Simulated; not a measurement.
Values are calculated unless marked as measured or tabulated.
Re, configuration [Xe] 4f14 5d5 6s2.

Code: a radial shooting solver on a logarithmic mesh with Libxc functionals. Model: Dirac Kohn-Sham, OLYP, spin-unpolarised, spherical densities, finite nucleus; open shells are shared between the two j in proportion to 2j + 1; Fermi nuclear charge, rms radius 5.3698 fm.

Energy parts (eV):
| part | energy |
|---|---|
| total | -454999.34 |
| kinetic | 514250.09 |
| electron-nucleus | -1138016.35 |
| Hartree | 177992.98 |
| exchange-correlation | -9226.07 |

Orbitals (lengths in bohr, moments of r in powers of bohr):
| orbital | occ. | eigenvalue (eV) | <r^4> |
|---|---|---|---|
| 1s1/2 | 2 | -71526.02 | 5.465e-07 |
| 2s1/2 | 2 | -12399.91 | 0.00008126 |
| 2p1/2 | 2 | -11868.37 | 0.00004880 |
| 2p3/2 | 4 | -10429.10 | 0.00007192 |
| 3s1/2 | 2 | -2871.605 | 0.002991 |
| 3p1/2 | 2 | -2633.753 | 0.002632 |
| 3p3/2 | 4 | -2321.047 | 0.003507 |
| 3d3/2 | 4 | -1921.016 | 0.002367 |
| 3d5/2 | 6 | -1853.035 | 0.002583 |
| 4s1/2 | 2 | -599.3100 | 0.06972 |
| 4p1/2 | 2 | -499.9573 | 0.07578 |
| 4p3/2 | 4 | -426.8991 | 0.1009 |
| 4d3/2 | 4 | -263.6027 | 0.1277 |
| 4d5/2 | 6 | -250.0808 | 0.1398 |
| 5s1/2 | 2 | -85.1666 | 2.135 |
| 5p1/2 | 2 | -55.0710 | 3.265 |
| 4f5/2 | 6 | -44.2019 | 0.3831 |
| 5p3/2 | 4 | -44.0294 | 4.663 |
| 4f7/2 | 8 | -41.6726 | 0.4107 |
| 5d3/2 | 2 | -5.8030 | 37.52 |
| 6s1/2 | 2 | -5.6341 | 204.5 |
| 5d5/2 | 3 | -4.8993 | 47.48 |
| 6p1/2 | 0 | -1.5284 | 1351 |
| 6p3/2 | 0 | -1.1001 | 2367 |

The highest occupied level is 5d5/2 at -4.899 eV. The density falls to 0.001 e/bohr^3 at r = 4.68 bohr.

Run time: the run behind this needed 0.19 s of wall time on one thread (processor not recorded).
